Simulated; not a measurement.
The numbers below are computed, except where a source is named.
Th, 90 electrons, occupied as [Rn] 6d2 7s2. Level of theory: Dirac Kohn-Sham, exchange-only LDA, spin-unpolarised, spherical densities, point nucleus; open shells fill j = l - 1/2 first (a radial shooting solver on a logarithmic mesh with Libxc functionals).

Normalised radial functions P(r) = r R(r) (large component), r in bohr:

r,7p1/2
0.001509,0.0036
0.002478,0.0059
0.00407,0.0100
0.006683,0.0169
0.01106,0.0279
0.01817,0.0403
0.02983,0.0425
0.04899,0.0117
0.08044,-0.0482
0.1321,-0.0406
0.2169,0.0714
0.3562,0.0179
0.585,-0.1267
0.9606,0.0829
1.59,0.1740
2.611,-0.1984
4.288,-0.4625
7.041,-0.3370
11.56,-0.1048
18.99,-0.0124

7p1/2 (empty): eigenvalue -1.080 eV, 5 radial nodes at r = 0.0543, 0.160, 0.373, 0.838, 2.08 bohr, <r> = 5.68 bohr, 90 % of the charge inside 8.62 bohr.

The run behind this took 0.16 s on one thread (processor not recorded).
